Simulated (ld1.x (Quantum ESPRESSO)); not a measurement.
**curium: one change to a TM semilocal potential, before and after**

- Element: curium (Cm)
- Generator: ld1.x (Quantum ESPRESSO) 7.5
- Type: norm-conserving Troullier–Martins (semilocal form)
- Functional: LDA (PZ)
- Relativity: scalar-relativistic
- Frozen core: [Rn]
- Valence charge: 10
- Reference configuration: 5f7 6d1 7s2 7p0
- Partial waves: 7s (bound): rc 3.45 bohr; 7p (bound, empty): rc 3.85 bohr; 6d (bound): rc 2.65 bohr; 5f (bound): rc 1.10 bohr
- Local potential: the f channel
- Core correction: none

All-electron outer shells of the reference configuration (LDA (PZ), scalar-relativistic, ld1.x):

```
shell  level (eV)  outermost node (bohr)  outermost maximum (bohr)
   6s      -56.28                   0.71                      1.23
   6p      -26.10                   0.82                      1.49
   5f       -6.92                   0.40                      0.91
   7s       -4.71                   1.60                      3.23
   6d       -2.18                   0.98                      2.25
   7p       -1.18                   2.06                      4.76
```

Change: wave 7s (bound): rc 3.45 bohr becomes 7s (bound): rc 4.48 bohr.

Cutoffs: the cutoffs (Ry, on a coarse ladder) from which the occupation-weighted sum of valence levels, in a spherical-Bessel basis at the reference potential, stays within 10 and 1 mRy of its value at 400 Ry; they do not see the model core or the augmentation charge, which bear on the density cutoff. Errors are all-electron minus pseudo energies relative to the spin-unpolarised reference configuration.

Problem. What does the change do?

Solution. The potential gets neither clearly harder nor softer (160 Ry and 200 Ry → 160 Ry and 200 Ry); of the 9 tests that both files solve, the error grows in 3 and shrinks in 4 by more than 15 % and 0.3 meV (median size 43.8 → 25.6 meV); neither file shows a bound ghost. A semilocal file is local in each channel, so a ghost entry of none says nothing of the separable form that plane-wave codes build from it.

```tsv
quantity	base	changed
cutoff, loose	160 Ry	160 Ry
cutoff, tight	200 Ry	200 Ry
bound ghosts	none	none
error for 5f7 6d1 7s1 7p0, meV [ΔE 7.39 eV]	+9.4	+5.3
error for 5f7 6d1 7s0 7p0, meV [ΔE 20.53 eV]	+89	+6.1
error for 5f7 6d0 7s0 7p0, meV [ΔE 39.53 eV]	+345	+121
error for 5f7 6d1 7s0 7p1, meV [ΔE 12.00 eV]	+44	-26
error for 5f7 6d0 7s2 7p0, meV [ΔE 5.42 eV]	+13	+60
error for 5f7 6d0 7s2 7p1, meV [ΔE 1.46 eV]	+0.9	+24
error for 5f7 6d2 7s1 7p0, meV [ΔE 2.60 eV]	-2.9	+13
error for 5f7 6d1 7s2 7p0 (spin-polarised), meV [ΔE -6.75 eV]	+13162	+13151
error for 5f7 6d1 7s1 7p0 (spin-polarised), meV [ΔE -0.07 eV]	+13659	+13784
```

Run times: of two timed runs behind this, the shorter took 3.2 s of wall time and the longer 4.5 s, on one thread (processor not recorded).
